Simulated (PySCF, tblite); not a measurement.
Isomers of C5H6Si, one GFN2-xTB conformer each. Single-point energies are computed at PBE0/pcSseg-1 (PySCF, gas phase, no added dispersion term), electronic only.

```csv
SMILES,GFN2-xTB relative energy (kcal/mol)
C#C[SiH2]C1C=C1,36.8
C#CC1=CC[SiH2]1,0.0
C#CC1([SiH3])C=C1,27.8
C#CC1=C[SiH2]C1,0.0
```

Conformers: `[CH:1]#[C:2][SiH2:3][CH:4]1[CH:5]=[CH:6]1` with C2–Si3–C4–C5 -151°.

Question: What does PBE0/pcSseg-1 give for the same structures?

Answer: 
| SMILES | PBE0/pcSseg-1 E (Eh) | PBE0/pcSseg-1 (kcal/mol) | GFN2-xTB (kcal/mol) | point group |
| --- | --- | --- | --- | --- |
| C#CC1=CC[SiH2]1 | -483.12462 | 0.0 | 0.0 | Cs |
| C#CC1=C[SiH2]C1 | -483.12336 | 0.8 | 0.0 | Cs |
| C#C[SiH2]C1C=C1 | -483.07174 | 33.2 | 36.8 | C1 |
| C#CC1([SiH3])C=C1 | -483.05707 | 42.4 | 27.8 | Cs |

GFN2-xTB puts C#CC1=C[SiH2]C1 lowest instead; measured from each level's own lowest isomer, the values differ by up to 14.6 kcal/mol (C#CC1([SiH3])C=C1: 27.8 against 42.4). As drawn, the lowest has a four-membered ring, which the highest lacks; the highest has a three-membered ring, which the lowest lacks. Neighbours under 2.5 kcal/mol apart (C#CC1=CC[SiH2]1 and C#CC1=C[SiH2]C1) can change places with a better method, another conformer or zero-point energy.

Question: Which frontier levels, dipoles and rotational constants go with these structures?

Answer: 
| SMILES | HOMO (eV, PBE0/pcSseg-1) | LUMO (eV) | dipole (D) | A, B, C (MHz) |
| --- | --- | --- | --- | --- |
| C#CC1=CC[SiH2]1 | -6.92 | -0.89 | 0.99 | 6724, 1977, 1571 |
| C#CC1=C[SiH2]C1 | -7.13 | -1.15 | 0.29 | 10798, 1671, 1485 |
| C#C[SiH2]C1C=C1 | -6.96 | -0.34 | 1.16 | 7664, 1554, 1374 |
| C#CC1([SiH3])C=C1 | -7.30 | -0.56 | 1.26 | 3704, 2695, 1754 |

Question: What happens when harmonic zero-point energies from GFN2-xTB frequencies are added?

Answer: 
| SMILES | ZPE (kcal/mol) | electronic (kcal/mol) | with ZPE (kcal/mol) |
| --- | --- | --- | --- |
| C#CC1=CC[SiH2]1 | 51.7 | 0.0 | 0.0 |
| C#CC1=C[SiH2]C1 | 51.8 | 0.8 | 0.9 |
| C#C[SiH2]C1C=C1 | 50.2 | 33.2 | 31.7 |
| C#CC1([SiH3])C=C1 | 48.6 | 42.4 | 39.3 |

The zero-point energies span 3.2 kcal/mol. The order is unchanged.

Question: As an exercise, what shares would exp(−E/RT) give at 500 K from these electronic energies alone (no entropy, no degeneracies)?

Answer: RT = 0.994 kcal/mol: C#CC1=CC[SiH2]1 68.9 %, C#CC1=C[SiH2]C1 31.1 %, C#C[SiH2]C1C=C1 under 0.1 %, C#CC1([SiH3])C=C1 under 0.1 %.

Wall times with 12 atoms in the input: PBE0/pcSseg-1 NMR shielding in PySCF (4 runs), 17 to 32 s each. They ran on one thread of Arm Neoverse N1 or Arm Neoverse V2. The times give a sense of scale. The hosts were shared, so the times are rough.
